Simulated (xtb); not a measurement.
O4Os, singlet, at a GFN2-xTB geometry (such geometries of metal compounds can be far from the true shape).

xtb was given this input:
```
$ xtb mol.xyz --gfn 1 --json

# file mol.xyz
5

Os     0.00000000    -0.00000000     0.00000000
O      1.11279420     0.65835603    -0.97541765
O      0.73850384    -0.82037554     1.18523383
O     -0.93629128    -1.00940387    -0.85302150
O     -0.91500677     1.17142338     0.64320532
```

**Question.** What does this run give for the total energy, partial charges in atom order, HOMO-LUMO gap, dipole moment?

**Answer.** 
| Property | Value |
|---|---|
| total energy | -22.0712 Eh |
| partial charges in atom order | Os1 2.76, O2 -0.69, O3 -0.69, O4 -0.69, O5 -0.69 |
| HOMO-LUMO gap | 5.73 eV |
| dipole moment | 0.00 D |
